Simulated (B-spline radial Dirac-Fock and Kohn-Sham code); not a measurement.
# Energy-loss ionisation edge M4 (3d3/2) of Mc

System: atomic moscovium, [Rn] 5f14 6d10 7s2 7p3 (predicted ground configuration). Level of theory: the first Born approximation with generalised oscillator strengths from a Dirac-Hartree-Slater potential (longitudinal and transverse terms; continuum final states only, so no white lines or fine structure); a radial finite-basis atomic code. The edge is taken at 7171.8 eV (orbital energy of the model).

Edge shape dσ/dE in barn per eV:

| E − edge (eV) | 60 kV, 5 mrad | 60 kV, 20 mrad | 300 kV, 10 mrad |
| --- | --- | --- | --- |
| 1 | 3.20e-05 | 0.000497 | 0.000751 |
| 3 | 5.76e-05 | 0.000890 | 0.00141 |
| 6 | 0.000164 | 0.00252 | 0.00428 |
| 10 | 0.000494 | 0.00760 | 0.0133 |
| 15 | 0.000741 | 0.0114 | 0.0200 |
| 20 | 0.000736 | 0.0113 | 0.0199 |
| 30 | 0.000710 | 0.0109 | 0.0191 |
| 40 | 0.000705 | 0.0108 | 0.0190 |
| 50 | 0.000701 | 0.0108 | 0.0187 |
| 65 | 0.000700 | 0.0108 | 0.0184 |
| 80 | 0.000687 | 0.0106 | 0.0182 |
| 100 | 0.000675 | 0.0104 | 0.0179 |
| 125 | 0.000659 | 0.0101 | 0.0176 |
| 150 | 0.000646 | 0.00995 | 0.0172 |
| 200 | 0.000623 | 0.00961 | 0.0167 |
| 250 | 0.000600 | 0.00926 | 0.0161 |
| 300 | 0.000580 | 0.00895 | 0.0155 |

For the first setting the maximum lies 15 eV above the edge. The intensity 300 eV above the edge is 78 % of the maximum.

Values without a named source are computed, but for edge energies of neutral atoms, which are taken from tables.
